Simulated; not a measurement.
`C[N](C)[Y]([OH])[O][SiH3]` + `O=[CH][AlH][OH]` → `O=[CH][Al]([OH])[SiH3]` + `C[N](C)[Y]([OH])[OH]`  (formal exchange of groups at the Si–O bond)

Isolated molecules relaxed with PBE0-D4/def2-TZVP; ΔE leaves out vibrations. CCSD(T)/CBS adds triple-zeta CCSD(T) − MP2 to the extrapolated MP2 energy (def2 sets, frozen cores). DFT in def2-TZVPP. def2 core potentials past Kr. For Y outer-core shells are correlated without core-valence functions, which leaves a few kJ/mol of doubt a bond. Each species was taken in one conformer, which may not be the lowest.

CCSD(T)/CBS gives +25.5 kcal/mol.

(1) Another level gave +23.9 kcal/mol. Which?
A. CCSD(T)/def2-TZVPP
B. PBE/def2-TZVPP
C. BHLYP-D4/def2-TZVPP
D. BLYP/def2-TZVPP

Largest T1 diagnostic among the species: 0.016.

Results:

(1) D. BLYP 23.9, PBE 19.3, CCSD(T)/def2-TZVPP 25.7, BHLYP-D4 28.0 kcal/mol.

Leaving LDA and LC-ωPBE aside and taking each functional with its dispersion term where it has one, the values, not all of them listed here, spread over 8.7 kcal/mol, from PBE-D4 to BHLYP-D4. From PBE to PBE0 (25 % exact exchange), in def2-TZVPP and without D4, ΔE moves by +2.2 kcal/mol.

CCSD(T)/CBS has its own doubt, a few kJ/mol and more with outer-core shells, so smaller differences from it don't rank the levels.

Wall times of runs on species here: PBE0-D4/def2-TZVP vibrational analysis (3 runs), 73 s to 2.1 min each. They ran on 2 to 4 threads of AMD EPYC 7R13 or Arm Neoverse V1, plus one NVIDIA H100 GPU for one of the runs. Shared hosts and GPUs; development build.
